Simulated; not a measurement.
Program: an electronic-structure code.

Input:

```yaml
crystal:
  periodic: [false, false, false]
  atoms:
    - { symbol: C, position_ang: [-1.545164, -0.327747, 0.611331] }
    - { symbol: C, position_ang: [-0.138064, 0.162407, 0.767604] }
    - { symbol: O, position_ang: [0.917217, -0.907513, 0.647422] }
    - { symbol: B, position_ang: [0.943183, 0.069281, -0.282742] }
    - { symbol: "N", position_ang: [1.673675, 0.416435, -1.407762] }
    - { symbol: H, position_ang: [-2.226648, 0.524416, 0.531911] }
    - { symbol: H, position_ang: [-1.66295, -0.936083, -0.287479] }
    - { symbol: H, position_ang: [-1.858, -0.925632, 1.47262] }
    - { symbol: H, position_ang: [0.027649, 0.75802, 1.665401] }
    - { symbol: H, position_ang: [2.451525, -0.129659, -1.74396] }
    - { symbol: H, position_ang: [1.482977, 1.239074, -1.953847] }
basis:
  gaussian: { orbitals: def2-mTZVP }
hamiltonian:
  xc: pbe0
neb:
  order_check: false
  images: 7
  f_tol: 0.03
  max_iterations: 8
  max_displacement: 0.5
  optimiser: lbfgs
  final_atoms:
    - { symbol: C, position_ang: [-1.54346512, -0.35037823, 0.60518626] }
    - { symbol: C, position_ang: [-0.21383337, 0.33489811, 0.68757247] }
    - { symbol: O, position_ang: [0.95724048, -0.58887586, 0.90319314] }
    - { symbol: B, position_ang: [0.94748283, 0.10928701, -0.25122752] }
    - { symbol: "N", position_ang: [1.72152506, 0.24284687, -1.39255001] }
    - { symbol: H, position_ang: [-1.85200422, -0.741105, 1.57986273] }
    - { symbol: H, position_ang: [-2.30581348, 0.36180008, 0.27499363] }
    - { symbol: H, position_ang: [-1.52786291, -1.17891184, -0.10594489] }
    - { symbol: H, position_ang: [-0.18207484, 1.15880946, 1.40095207] }
    - { symbol: H, position_ang: [2.57799039, -0.27017096, -1.53438342] }
    - { symbol: H, position_ang: [1.48621518, 0.86479935, -2.14715546] }
  initial_path:
    images:
      - { positions_ang: [[-1.545164, -0.327747, 0.611331], [-0.138064, 0.162407, 0.767604], [0.917217, -0.907513, 0.647422], [0.943183, 0.069281, -0.282742], [1.673675, 0.416435, -1.407762], [-2.226648, 0.524416, 0.531911], [-1.66295, -0.936083, -0.287479], [-1.858, -0.925632, 1.47262], [0.027649, 0.75802, 1.665401], [2.451525, -0.129659, -1.74396], [1.482977, 1.239074, -1.953847]] }
      - { positions_ang: [[-1.48979627, -0.31820595, 0.56607814], [-0.09920548, 0.10164554, 0.83369155], [0.88604545, -0.96722698, 0.67502615], [1.02722747, 0.07498434, -0.21086275], [1.6566473, 0.49426072, -1.38703549], [-1.96832357, 0.32373667, 0.21155731], [-1.69630871, -1.01086783, -0.04388489], [-1.88425588, -0.5570475, 1.26662192], [0.06018708, 0.65097662, 1.7751692], [2.26378567, -0.10808357, -1.80302189], [1.30939692, 1.25882694, -1.86284025]] }
      - { positions_ang: [[-1.43442854, -0.30866489, 0.52082527], [-0.06034696, 0.04088407, 0.8997791], [0.85487389, -1.02694096, 0.7026303], [1.11127194, 0.08068768, -0.1389835], [1.6396196, 0.57208644, -1.36630899], [-1.70999914, 0.12305733, -0.10879637], [-1.72966741, -1.08565267, 0.19970921], [-1.91051175, -0.188463, 1.06062384], [0.09272517, 0.54393325, 1.88493741], [2.07604634, -0.08650814, -1.86208378], [1.13581685, 1.27857988, -1.77183349]] }
      - { positions_ang: [[-1.3790608, -0.29912384, 0.47557241], [-0.02148845, -0.01987739, 0.96586666], [0.82370234, -1.08665494, 0.73023445], [1.19531641, 0.08639103, -0.06710426], [1.62259191, 0.64991215, -1.34558248], [-1.45167471, -0.077622, -0.42915006], [-1.76302612, -1.1604375, 0.44330332], [-1.93676763, 0.1801215, 0.85462576], [0.12526325, 0.43688987, 1.99470561], [1.88830701, -0.06493271, -1.92114567], [0.96223677, 1.29833282, -1.68082674]] }
      - { positions_ang: [[-1.32369307, -0.28958278, 0.43031954], [0.01737007, -0.08063885, 1.03195421], [0.79253079, -1.14636892, 0.7578386], [1.27936089, 0.09209437, 0.00477499], [1.60556421, 0.72773787, -1.32485597], [-1.19335028, -0.27830133, -0.74950374], [-1.79638482, -1.23522233, 0.68689742], [-1.9630235, 0.548706, 0.64862769], [0.15780134, 0.3298465, 2.10447381], [1.70056769, -0.04335728, -1.98020756], [0.7886567, 1.31808576, -1.58981999]] }
      - { positions_ang: [[-1.37863608, -0.30478164, 0.47403622], [-0.04043079, 0.02324539, 0.94585877], [0.83370821, -1.00699565, 0.79417723], [1.19639137, 0.09639253, -0.05922564], [1.63455442, 0.60651512, -1.34177948], [-1.35801377, -0.39400225, -0.16716212], [-1.92374199, -0.83596673, 0.58392147], [-1.85423335, 0.11680154, 0.45998454], [0.0728323, 0.53708724, 1.92859338], [1.91992336, -0.1000607, -1.86875152], [0.96304632, 1.20476416, -1.72915386]] }
      - { positions_ang: [[-1.43357909, -0.3199805, 0.5177529], [-0.09823165, 0.12712963, 0.85976334], [0.87488563, -0.86762239, 0.83051587], [1.11342186, 0.10069069, -0.12322626], [1.66354464, 0.48529237, -1.35870299], [-1.52267725, -0.50970317, 0.41517949], [-2.05109915, -0.43671113, 0.48094553], [-1.7454432, -0.31510292, 0.2713414], [-0.01213675, 0.74432798, 1.75271294], [2.13927904, -0.15676412, -1.75729549], [1.13743594, 1.09144255, -1.86848772]] }
      - { positions_ang: [[-1.4885221, -0.33517937, 0.56146958], [-0.15603251, 0.23101387, 0.7736679], [0.91606305, -0.72824912, 0.8668545], [1.03045234, 0.10498885, -0.18722689], [1.69253485, 0.36406962, -1.3756265], [-1.68734074, -0.62540409, 0.99752111], [-2.17845632, -0.03745552, 0.37796958], [-1.63665305, -0.74700738, 0.08269825], [-0.09710579, 0.95156872, 1.57683251], [2.35863472, -0.21346754, -1.64583945], [1.31182556, 0.97812095, -2.00782159]] }
      - { positions_ang: [[-1.54346512, -0.35037823, 0.60518626], [-0.21383337, 0.33489811, 0.68757247], [0.95724048, -0.58887586, 0.90319314], [0.94748283, 0.10928701, -0.25122752], [1.72152506, 0.24284687, -1.39255001], [-1.85200422, -0.741105, 1.57986273], [-2.30581348, 0.36180008, 0.27499363], [-1.52786291, -1.17891184, -0.10594489], [-0.18207484, 1.15880946, 1.40095207], [2.57799039, -0.27017096, -1.53438342], [1.48621518, 0.86479935, -2.14715546]] }
  n_images: 5
```

Launched with:

```bash
$ dft run input.yaml --threads 2 --pin off --max-ram 3072MiB --backend cpu --events-out ev --progress --plain --runs-dir out
```

Q: What happens when this is run?

A: The program refused the input.

```
Error: YAML parse error: error: line 49 column 3: unknown field `n_images`, expected one of images, spring, climbing, order_check, relax_end_points, f_tol, exx_force_gate, max_iterations, max_displacement, density_extrapolation, optimiser, initial_path, freeze_fraction, magnetization_jump, magnetization_bend, levels_near_fermi, parallel_images, constraints, final_atoms
  --> <input>:49:3
   |
47 |       - { positions_ang: [[-1.4885221, -0.33517937, 0.56146958], [-…
48 |       - { positions_ang: [[-1.54346512, -0.35037823, 0.60518626], […
49 |   n_images: 5
   |   ^ unknown field `n_images`, expected one of images, spring, climbing, order_check, relax_end_points, f_tol, exx_force_gate, max_iterations, max_displacement, density_extrapolation, optimiser, initial_path, freeze_fraction, magnetization_jump, magnetization_bend, levels_near_fermi, parallel_images, constraints, final_atoms
```

The PBE0/def2-mTZVP path search behind this (11 atoms in its input) lasted 0.03 s of wall time on 2 threads of Arm Neoverse V1. The host was shared, and the program was a development build.
